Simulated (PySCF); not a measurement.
PySCF input for Ga(H)2(Me)(PH3) (CH₈GaP), SMILES P.[CH3][GaH2] (of its parts, which are bonded in the computed structure), neutral, multiplicity 1, KT2/pcSseg-1. Geometry: r2SCAN-D4/def2-SVP. The structure was generated by enumeration; whether it is a known compound was not checked.

```python
import numpy as np
from pyscf import gto, scf, dft
from pyscf.prop.nmr import rks as nmr

mol = gto.M(
    atom='''
    Ga   -0.47888532   -0.63258482   -0.00000000
    H    -1.29207960   -0.56716032    1.34942823
    H    -1.29207960   -0.56716031   -1.34942823
    C     1.30899021   -1.49282076   -0.00000000
    H     1.17373300   -2.58787484    0.00000001
    H     1.89948655   -1.23963479   -0.89499970
    H     1.89948656   -1.23963479    0.89499969
    P     0.22370319    1.81922230    0.00000000
    H     1.01043738    2.32520561    1.06911454
    H     1.01043737    2.32520561   -1.06911455
    H    -0.77346571    2.82977317   -0.00000000
    ''',
    basis='pcSseg-1',
    charge=0,
    spin=0,
    max_memory=1600,
    verbose=3,
)
mf = dft.RKS(mol, xc='kt2')
mf.grids.level = 3
mf.conv_tol = 1e-10
mf.max_cycle = 100
mf.kernel()
n = nmr.NMR(mf)
n.verbose = 2
n.max_cycle_cphf = 60
sigma = n.kernel()
print('atom   isotropic/ppm   span/ppm')
for i, s in enumerate(sigma):
    w = np.linalg.eigvalsh((s + s.T) / 2)
    print(f'{mol.atom_symbol(i):2s}{i + 1:3d} {w.mean():14.3f} {w[2] - w[0]:11.3f}')
```

It prints:

```
converged SCF energy = -2320.55334035552
atom   isotropic/ppm   span/ppm
Ga  1       1489.663     201.019
H   2         26.843      16.414
H   3         26.843      16.414
C   4        193.090       6.147
H   5         31.334      13.116
H   6         31.396      12.175
H   7         31.396      12.175
P   8        537.723       6.236
H   9         27.995      11.332
H  10         27.995      11.332
H  11         27.857      11.913
```

The run converged.
